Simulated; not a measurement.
Correlation energies from several functionals, in hartree. Species: Pd [Kr] 4d10; Tb19+ [Kr] 4d10; Tl+ [Hg]. All-electron calculation, non-relativistic Kohn-Sham, PBE, spin-polarised, spherical densities, point nucleus. Program: a radial shooting solver on a logarithmic mesh with Libxc functionals. Every spin shell is full or empty, so the densities are truly spherical. Functionals are evaluated on that one density, not self-consistently.

| functional | Pd | Tb19+ | Tl+ |
|---|---|---|---|
| PW92 | -4.3417 | -5.1481 | -8.3944 |
| PBE | -2.4143 | -2.7702 | -4.9440 |
| P86 | -2.7351 | -3.2068 | -5.5541 |
| PW91 | -2.6075 | -3.0290 | -5.3031 |
| TPSS | -2.4162 | -2.7725 | -4.9424 |
| revTPSS | -2.4470 | -2.7933 | -4.9840 |
| SCAN | -2.4189 | -2.7285 | -4.9791 |
| B95 | -2.9222 | -3.5892 | -6.1368 |

Timing: 3 timed runs behind this took 0.21 to 0.33 s of wall time each, on one thread (processor not recorded).
